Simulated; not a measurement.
`[F][Zn][CH]1CO1` + H₂Se → `[SeH]C1CO1` + `[F][ZnH]` at 500 K and 1 bar (substitution at a C–Zn bond).

Computed with an electronic-structure code on PBE0-D4/def2-TZVP structures; ΔE is electronic, products minus reactants. CCSD(T)/CBS is the MP2 limit (def2-TZVPP, def2-QZVPP) plus CCSD(T) − MP2 in def2-TZVPP, frozen cores. For Se outer-core shells are correlated without core-valence functions, which leaves a few kJ/mol of doubt a bond. Scalar relativity is left out up to krypton. Each species was taken in one conformer, which may not be the lowest.

```json
{"species": "`[F][Zn][CH]1CO1`", "CCSD(T)/CBS energy (Eh)": "-2031.22662", "H − E (kJ/mol)": "167.0", "S (J/(mol·K))": "377.9"}
{"species": "H₂Se", "CCSD(T)/CBS energy (Eh)": "-2401.89790", "H − E (kJ/mol)": "53.1", "S (J/(mol·K))": "237.8"}
{"species": "`[SeH]C1CO1`", "CCSD(T)/CBS energy (Eh)": "-2554.32468", "H − E (kJ/mol)": "178.9", "S (J/(mol·K))": "351.9"}
{"species": "`[F][ZnH]`", "CCSD(T)/CBS energy (Eh)": "-1878.79355", "H − E (kJ/mol)": "41.6", "S (J/(mol·K))": "257.8"}
```

H − E and S are ideal-gas, rigid-rotor, harmonic terms from PBE0-D4/def2-TZVP, for one conformer and one mirror image of each species. 1 Eh = 2625.50 kJ/mol, R = 8.31446 J/(mol·K).

Q: By hand: ΔE, ΔH, ΔS and ΔG.

A: ΔE = (-2554.32468) + (-1878.79355) − (-2031.22662) − (-2401.89790) = 0.00629 Eh = 16.5 kJ/mol. Δ(H − E) = 178.9 + 41.6 − 167.0 − 53.1 = 0.4, so ΔH = 16.9 kJ/mol. ΔS = 351.9 + 257.8 − 377.9 − 237.8 = -6.0 J/(mol·K). ΔG = 16.9 − 500 × (-6.0)/1000 = 19.9 kJ/mol.

Q: By hand: the equilibrium constant, and the temperature at which ΔG would vanish if ΔH and ΔS stayed fixed.

A: log₁₀ K = −ΔG/(RT ln 10) = -2.1. ΔH and −TΔS have one sign here, so there is no such temperature.

The number of gas molecules stays the same, so ΔS is small and ΔH decides. A doubt of 5 kJ/mol in ΔE shifts log₁₀ K by 0.5 here. Other conformers and mirror images would add mixing entropy, several J/(mol·K) or more a flexible species. These are equilibria of isolated gas molecules and say nothing of rates. Largest T1 diagnostic: 0.018 (customary marks: 0.02 for closed shells, 0.045 for open ones).

ΔS is within the doubt of such terms, so its sign, and with it that verdict, could turn.

Wall times of runs on species here (3 to 8 atoms): PBE0-D4/def2-TZVPP single point (4 runs), 0.56 to 2.1 s each on 2 to 4 threads; CCSD(T)/def2-QZVPP single point, 7.5 s on 2 threads; PBE0-D4/def2-TZVP relaxation (4 runs), 3.7 to 17 s each on 2 to 4 threads; MP2/def2-QZVPP single point, 11 s on 2 threads; CCSD(T)/def2-TZVPP single point (2 runs), 1.4 to 42 s each on 2 threads; PBE0-D4/def2-TZVP vibrational analysis (4 runs), 4.5 to 89 s each on 2 to 4 threads. They ran on various AMD EPYC and Arm Neoverse processors. The hosts were shared, so the times are rough. The program was a development build.
